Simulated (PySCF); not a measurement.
Choosing a molecule for a target property.

All species are isolated and taken at one optimised geometry, non-relativistic unless stated; the electronic structure was computed with PySCF and density fitting.

Dipoles, sizes and rotational constants follow the conformer. The torsions of the flexible species, by atom-mapped SMILES:
- `[CH2:1]=[CH:2][SiH2:3][SiH2:4][Cl:5]`: C1–C2–Si3–Si4 111°, C2–Si3–Si4–Cl5 178°
- `[CH3:1][N:2]([CH3:3])[GeH2:4][CH:5]([Cl:6])[Cl:7]`: C1–N2–Ge4–C5 77°, N2–Ge4–C5–Cl6 -61°
- `[CH2:1]=[CH:2][CH2:3][SiH2:4][F:5]`: C1–C2–C3–Si4 -97°, C2–C3–Si4–F5 -173°

**Question.** Wanted: dipole moment below 1.3 D (CAM-B3LYP/def2-SVPD) and electronic spatial extent ⟨r²⟩ about the centre of nuclear charge below 1500 bohr² (CAM-B3LYP/def2-SVPD), at PBE0-D3(BJ)/def2-SVP geometries. Which candidate meets both?
A. `C[N](C)[GeH2][CH](Cl)Cl`
B. `[SiH3]/C=C(\[SiH3])Cl`
C. `C=CC[SiH2]F`
D. `C=C[SiH2][SiH2]Cl`

**Answer.** B. Computed values:
| species | dipole moment | electronic spatial extent ⟨r²⟩ about the centre of nuclear charge |
| --- | --- | --- |
| [SiH3]/C=C(\[SiH3])Cl | 1.07 D | 1127 bohr² |
| C[N](C)[GeH2][CH](Cl)Cl | 1.43 D | 1608 bohr² |
| C=CC[SiH2]F | 1.63 D | 719 bohr² |
| C=C[SiH2][SiH2]Cl | 2.48 D | 1319 bohr² |

Timing: 4 timed runs behind this (TDDFT CAM-B3LYP/def2-SVPD; inputs of 12 to 16 atoms) took 38 s to 2 min of wall time each, on one thread of Arm Neoverse V1 or Arm Neoverse V2 (where recorded). Some hosts were shared with other jobs.
